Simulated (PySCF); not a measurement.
## Field gradients at the hydrogen positions

Compound: C₃H₁₀B (charge -1).
Structure used (PBE0-D3(BJ)/def2-SVP), in Å, numbered top down from 1:
```xyz
14
C3H10B angstrom
B     -0.0923    1.4936   -0.8116
C     -0.0567    0.1271    0.1073
C      1.1739   -0.7257   -0.1845
C     -1.3212   -0.7089   -0.0622
H      0.9428    2.1764   -0.6247
H     -0.1530    1.1788   -2.0273
H     -1.0956    2.1898   -0.5266
H     -0.0023    0.4266    1.1763
H      2.1008   -0.1506   -0.0209
H      1.1800   -1.0372   -1.2456
H      1.2351   -1.6511    0.4288
H     -1.3338   -1.6342    0.5541
H     -2.2198   -0.1219    0.1922
H     -1.4360   -1.0189   -1.1175
```

Level: PBE0/pcSseg-1 (PySCF, non-relativistic); Q(2H) = 0.00286 b; rigid geometry, the same for H and D, with no vibrational averaging.

Question: Rank these positions by the coupling χzz of a deuteron there, largest first.
A. H13 (methyl hydrogen)
B. H11 (methyl hydrogen)
C. H5 (B–H hydrogen)

Answer: A (199 kHz), B (191 kHz), C (123 kHz).

Q: Tabulate Vzz, the asymmetry η and χzz = 234.96 MHz × Q × Vzz for every hydrogen position.

A: 
| atom | bonded to | bond length (Å) | Vzz (au) | η | χzz (kHz) |
| --- | --- | --- | --- | --- | --- |
| H5 | B1 | 1.254 | 0.1835 | 0.03 | 123 |
| H6 | B1 | 1.257 | 0.1809 | 0.03 | 122 |
| H7 | B1 | 1.254 | 0.1835 | 0.03 | 123 |
| H8 | C2 | 1.111 | 0.2861 | 0.08 | 192 |
| H9 | C3 | 1.103 | 0.2958 | 0.01 | 199 |
| H10 | C3 | 1.106 | 0.2901 | 0.01 | 195 |
| H11 | C3 | 1.112 | 0.2840 | 0.01 | 191 |
| H12 | C4 | 1.112 | 0.2840 | 0.01 | 191 |
| H13 | C4 | 1.103 | 0.2957 | 0.01 | 199 |
| H14 | C4 | 1.106 | 0.2902 | 0.01 | 195 |

Q: Average by the element that carries the hydrogen.

A: on B: 123 kHz over 3 positions, mean bond length 1.255 Å; on C: 194 kHz over 7 positions, mean bond length 1.108 Å.

Q: A static deuteron (I = 1) shows a doublet split by (3/2)χ, (3/4)χ(1 + η) and (3/4)χ(1 − η) with the field along z, y and x of the gradient. What are these for H13?

A: With |χ| = 198.7 kHz and η = 0.010: 298, 151 and 148 kHz, to first order and without motion.

Geometry: PBE0-D3(BJ)/def2-SVP; no solvent, vibrations or thermal averaging. The pcSseg-1 basis has no diffuse functions, a weakness for an anion. The basis is small and wasn't made for field gradients, so the couplings can be 20 % off.

Time and hardware: the PBE0/pcSseg-1 NMR shielding run behind this (14 atoms in its input) took 7.9 s of wall time on one thread (processor not recorded).
